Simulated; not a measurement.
Values are calculated unless marked as measured or tabulated.
Es74+, configuration [Ar] 3d7. Code: a radial shooting solver on a logarithmic mesh with Libxc functionals. Model: scalar-relativistic Kohn-Sham, PBE, spin-unpolarised, spherical densities, point nucleus.

Radial electron density D(r) = 4 pi r^2 rho(r):

r (bohr)  D(r) (e/bohr)
0.001845          65.02
0.002327          81.16
0.002958          99.37
0.003731          117.0
0.004705          132.4
0.005981          143.1
0.007543          145.9
0.009513          141.0
0.01209           131.1
0.01525           124.7
0.01923           130.8
0.02426           152.3
0.03083           179.5
0.03889           188.5
0.04904           167.5
0.06234           132.9
0.07862           122.7
0.09915           137.2
0.126             132.7
0.159             86.48
0.2005            33.70
0.2528            7.040
0.3214           0.6249
0.4053          0.02302
0.5111        0.0002625

D(r) has 3 maxima, at r = 0.00731, 0.0374, 0.110 bohr, and minima at 0.0156, 0.0749 bohr, inside which lie 1.84, 10.99 electrons.

Cost: the calculation behind this took 0.08 s of wall time on one thread (processor not recorded).
